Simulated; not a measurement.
Values are calculated unless marked as measured or tabulated.
Q: Level of theory: non-relativistic Kohn-Sham, LDA (Slater exchange, Perdew-Wang correlation), spin-unpolarised, spherical densities, point nucleus (a radial shooting solver on a logarithmic mesh with Libxc functionals). Response by self-consistent Sternheimer equations with the Hartree and adiabatic LDA kernel. For heavy and open-shell atoms this level of theory can miss by tens of per cent. Estimate the static dipole polarisabilities of La+ ([Xe] 5d2) and Cm3+ ([Rn] 5f7) and the C6 coefficients of the three pairs.

A: alpha = 43.74 and 8.082 bohr^3; C6 = 351.3 (La+-La+), 126.6 (La+-Cm3+), 60.77 (Cm3+-Cm3+) hartree bohr^6.

Run times: of two timed runs behind this, the shorter took 0.6 s of wall time and the longer 0.88 s, on one thread (processor not recorded).
